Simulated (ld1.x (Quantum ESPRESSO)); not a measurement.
u(r) = r·R(r): atom against pseudo-atom (Lr)

Columns: radius, all-electron u(r) and pseudo u(r) of the 6p shell (level -29.77 eV) of lawrencium in the configuration [Xe] 4f14 5d10 5f14 6s2 6p6 6d1 7s2 7p0; PBE, scalar-relativistic, TM scheme, ld1.x (Quantum ESPRESSO) 7.5.

| r (bohr) | all-electron | pseudo |
| --- | --- | --- |
| 0.123 | -0.1461 | 0.0097 |
| 0.245 | 0.3277 | 0.0393 |
| 0.368 | -0.1979 | 0.0920 |
| 0.490 | -0.4998 | 0.1709 |
| 0.613 | -0.3306 | 0.2811 |
| 0.735 | 0.0451 | 0.4204 |
| 0.858 | 0.4179 | 0.5817 |
| 0.980 | 0.6945 | 0.7404 |
| 1.103 | 0.8658 | 0.8693 |
| 1.225 | 0.9458 | 0.9434 |
| 1.348 | 0.9595 | 0.9589 |
| 1.470 | 0.9285 | 0.9285 |
| 1.593 | 0.8698 | 0.8698 |
| 1.715 | 0.7968 | 0.7968 |
| 1.838 | 0.7171 | 0.7171 |
| 1.960 | 0.6378 | 0.6378 |
| 2.083 | 0.5612 | 0.5612 |
| 2.205 | 0.4905 | 0.4905 |
| 2.328 | 0.4257 | 0.4257 |
| 2.450 | 0.3680 | 0.3680 |
| 2.573 | 0.3166 | 0.3166 |
| 2.695 | 0.2717 | 0.2717 |
| 2.818 | 0.2324 | 0.2324 |
| 2.940 | 0.1985 | 0.1985 |
| 3.063 | 0.1691 | 0.1691 |
| 3.185 | 0.1440 | 0.1440 |

Q: How many radial nodes do the two functions have?

A: The all-electron 6p function has n − l − 1 = 4 (the table is too coarse to show those close to the nucleus); the pseudo-wave has 0, since the states of the same l below it are removed with the core.

Q: At about which radius was the pseudo-wave matched?

A: 1.55 bohr, where the columns begin to agree (steps of 0.12 bohr).

Q: Where does each function peak?

A: Outermost all-electron maximum near 1.35 bohr, pseudo maximum near 1.35 bohr (to the table’s step).

Q: Is the pseudo-wave norm-conserving?

A: Yes: the TM scheme keeps the norm inside the radius equal to the all-electron one, which fixes the energy derivative of the logarithmic derivative at the level.

Cost: the run behind this needed 3.5 s of wall time on one thread (processor not recorded).
